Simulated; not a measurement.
Basis sets compared for C17H26N, a doped nanocrystal cut from the lattice of diamond (N on an inner site). The state is a doublet with charge 0. Geometry r2SCAN-D4/def2-SVP. The program on 2 threads of AMD EPYC 7R13 on a shared host and a share (18 GiB) of an NVIDIA H100 80GB HBM3; times are rough, and most runs start from earlier orbitals.

```xyz
44

C     0.959    1.562    0.679
C    -1.047    1.187    2.123
C    -0.439    1.217   -1.459
C     0.967   -0.194    2.457
C     1.585   -0.171   -1.123
N    -0.397   -0.487    0.379
C    -1.814   -0.853   -1.707
C     0.206   -2.238   -1.372
C     0.180   -0.506   -3.175
C    -0.209    2.253    1.403
C     1.822    0.860    1.740
C    -0.198    0.481    3.181
C     0.446    0.557   -0.385
C    -1.545    0.169    1.108
C    -0.981    0.193   -2.462
C     0.427   -1.183    1.436
C     1.051   -1.201   -2.125
C    -0.950   -1.548   -0.671
H     1.565    2.313    0.131
H    -1.945    1.660    2.584
H     0.197    1.961   -1.974
H    -1.283    1.779   -1.012
H     1.599   -0.770    3.172
H     2.167    0.609   -1.646
H     2.283   -0.668   -0.419
H    -2.719   -0.396   -1.266
H    -2.166   -1.630   -2.422
H     0.829   -2.829   -0.676
H    -0.230   -2.959   -2.100
H     0.779    0.230   -3.743
H    -0.211   -1.252   -3.897
H     0.196    2.969    2.145
H    -0.841    2.833    0.707
H     2.178    1.610    2.474
H     2.719    0.391    1.298
H     0.179    1.211    3.924
H    -0.805   -0.273    3.718
H    -2.207    0.656    0.366
H    -2.096   -0.669    1.587
H    -1.626    0.717   -3.201
H     1.258   -1.722    0.942
H    -0.263   -1.927    1.892
H     1.911   -1.709   -2.613
H    -1.531   -2.233   -0.001
```

Single mean-field runs in def2-TZVP are fitted with def2-universal-jkfit. At HF/STO-3G, HF/6-31G the highest occupied level of the charge 0 doublet lies above zero (up to 1.96 eV). In Hartree–Fock with 6-31G, STO-3G the lack of diffuse functions raises the level.

Binding counts from free atoms (C triplet, N quartet, H doublet) in the same basis, without a counterpoise term.

```
           level  functions  energy (Eh)  HOMO (eV)  LUMO (eV)  binding per atom (eV)  wall time
       HF/STO-3G        116    -704.7333       1.96      13.07                   4.03      2.8 s
        HF/6-31G        214    -712.8392       0.45       5.14                   3.08      3.6 s
 PBE-D4/def2-SVP        382    -716.7051      -0.20      -0.01                   4.64        7 s
PBE0-D4/def2-SVP        382    -716.8164      -0.27       0.87                   4.58      6.5 s
```

Task: Estimate the rows for HF/def2-TZVP, PBE-D4/def2-TZVP, PBE0-D4/def2-TZVP (with forces).

Result: 
```tsv
level	functions	energy (Eh)	HOMO (eV)	LUMO (eV)	binding per atom (eV)	wall time
HF/def2-TZVP	714	-713.4169	-0.85	2.92	3.24	6.5 s
PBE-D4/def2-TZVP	714	-717.4552	-0.66	-0.47	4.58	8 s
PBE0-D4/def2-TZVP (with forces)	714	-717.5569	-0.73	0.34	4.51	13 s
```
